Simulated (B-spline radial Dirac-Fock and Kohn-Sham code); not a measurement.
X-ray emission lines of Es⁸⁷⁺

System: Es⁸⁷⁺, 1s2 2s2 2p6 3s2.

Method: relaxed Dirac-Fock hole states (ΔSCF) with Breit and QED corrections and a finite nucleus. Computed with a radial atomic solver. A line energy is the difference of two single-hole energies; the list is a selection of electric-dipole transitions between resolved j subshells. Correlation energy is missing from these numbers.

| line | energy (eV) | wavelength (Å) |
| --- | --- | --- |
| Kα1 | 118610.0 | 0.10453 |
| Kα2 | 112971.6 | 0.10975 |
| Lη | 20353.8 | 0.60915 |
| Lℓ | 14715.4 | 0.84255 |
